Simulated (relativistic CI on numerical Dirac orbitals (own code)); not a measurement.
Cn XLIII: sensitivity of the levels to the model

Base calculation: Dirac-Coulomb-Breit CI, orbitals from a KLI potential per configuration, a model potential for QED, unscaled Slater integrals.

CI space (outside the closed core [Kr] 4d10 4f14): 5s2 5p6 5d2, 5s2 5p6 5d 5f, 5s2 5p5 5d3, 5s2 5p6 5d 5g, 5s2 5p6 5d 6s, 5s2 5p5 5d2 5f, 5s 5p6 5d3, 5s2 5p6 5f 6s, 5s2 5p5 5d2 5g, 5s2 5p6 5d 6p, 5s 5p6 5d2 5f, 5s2 5p6 5f2, 5s2 5p5 5f3, 5s2 5p6 6s2, 5s2 5p5 5f 6s2, 5s2 5p6 5f 6p, 5s2 5p5 5f2 6p. Double excitations out of closed p, d and f shells are left out; levels of such configurations are missing from the list, as are those of other unlisted configurations, and high levels can miss mixing partners. These lack a partner that the ground configuration has and come out too high: 5s2 5p5 5d2 5g, 5s 5p6 5d2 5f.

Variants: (1) P86 correlation estimate; (2) configuration mixing switched off. Shifts of the energy above 5s2 5p6 5d2 3F_2, in cm⁻¹, for the lowest level and the first level of each name with at least 55 % of one term (blank where a level changes its place among those of its configuration and J or its character, or is not in the variant):

```csv
Level,Base,Δ(1),Δ(2)
5s2 5p6 5d2 3F_2,0,0,0
5s2 5p6 5d2 3P_0,62121,0,+1065
5s2 5p6 5d2 3F_3,322681,0,-43
5s2 5p6 5d2 3P_1,359278,0,+1558
5s2 5p6 5d2 1G_4,360948,+3,+1783
5s2 5p6 5d2 3F_4,667242,+2,+814
5s2 5p6 5d2 1S_0,755700,-1,-2029
5s2 5p6 5d 5f 3H°_4,2010611,+1356,-1245
5s2 5p5 5d3 3P°_1,2018013,+1257,-16457
5s2 5p5 5d3 3I°_7,2024233,+1260,-14166
```

At this charge energies of transitions that change n are usually good to better than 1 %, and those within a shell (Δn = 0) to a few per cent.

Ionisation energy from the two ground configurations alone: base 1581.39 eV; P86 correlation estimate 1583.27 eV.

LS names give the leading component of a level, which can be under half, so a name can repeat, a term be missing and a line seem to break the LS rules.

Timing: 3 timed runs behind this took 2.1 to 2.2 s of wall time each, on one thread of Arm Neoverse V1. The hosts were shared with other jobs, which can slow a run.
